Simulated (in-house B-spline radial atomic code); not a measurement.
Hs IV (Hs3+): [Rn] 5f14 6d4 7s1

Method: Dirac-Kohn-Sham wB97X, spherical fractional occupations, Fermi nucleus of rms radius 5.96664 fm. Calculated with a B-spline radial code for spherical atoms.

Effective charges: Z_r = [3n² - l(l+1)]/(2<r>) from the radius, Z_e = n√(-2ε) from the energy, and Slater's rules. Values are occupation-weighted means over j. An effective charge above Z reflects the relativistic contraction of the inner shells.

| shell | electrons | ε (eV) | <r> (bohr) | Z_r | Z_e | Slater |
| --- | --- | --- | --- | --- | --- | --- |
| 1s | 2 | -173670 | 0.01052 | 142.58 | 112.98 | 107.70 |
| 2s | 2 | -34728 | 0.04319 | 138.93 | 101.04 | 103.85 |
| 2p | 6 | -27874 | 0.04232 | 118.13 | 90.53 | 103.85 |
| 3s | 2 | -9244.6 | 0.1139 | 118.56 | 78.20 | 96.75 |
| 3p | 6 | -7367.6 | 0.1207 | 103.57 | 69.81 | 96.75 |
| 3d | 10 | -5709.9 | 0.1133 | 92.69 | 61.46 | 86.85 |
| 4s | 2 | -2613.2 | 0.2446 | 98.10 | 55.44 | 80.25 |
| 4p | 6 | -1992.5 | 0.2682 | 85.75 | 48.41 | 80.25 |
| 4d | 10 | -1385.2 | 0.2808 | 74.77 | 40.36 | 68.85 |
| 4f | 14 | -870.17 | 0.2684 | 67.07 | 31.99 | 57.45 |
| 5s | 2 | -677.58 | 0.4888 | 76.73 | 35.28 | 50.35 |
| 5p | 6 | -469.95 | 0.5547 | 65.80 | 29.39 | 50.35 |
| 5d | 10 | -257.93 | 0.6389 | 54.00 | 21.77 | 36.85 |
| 6s | 2 | -142.65 | 1.028 | 52.55 | 19.43 | 18.35 |
| 6p | 6 | -87.863 | 1.265 | 41.90 | 15.25 | 18.35 |
| 5f | 14 | -80.419 | 0.8011 | 39.32 | 12.16 | 25.45 |
| 7s | 1 | -33.174 | 2.401 | 30.61 | 10.93 | 5.80 |
| 6d | 4 | -33.075 | 1.826 | 27.93 | 9.35 | 6.95 |

The least bound orbital is 6d5/2 at -32.14 eV, while the most diffuse is 7s1/2 (<r> = 2.401 bohr against 1.866 bohr): energy order and size order differ.

Spin-orbit splittings of the orbital energies (j = l + 1/2 above j = l - 1/2 when positive): 2p 8833 eV, 3p 2120 eV, 3d 378.4 eV, 4p 595.9 eV, 4d 100 eV, 4f 28.91 eV, 5p 164.9 eV, 5d 23.89 eV, 6p 31.7 eV, 5f 4.548 eV, 6d 2.338 eV.

For the 1s electron the small component carries 18.8 % of the norm, the zero-frequency Breit interaction raises the level by 915.5 eV, self-energy by 703.5 eV, and vacuum polarisation lowers it by 230 eV.

Caution: exact exchange at fractional occupations of open shells leaves self-interaction of up to several eV.

The calculation behind this took 13 s on one thread (processor not recorded).
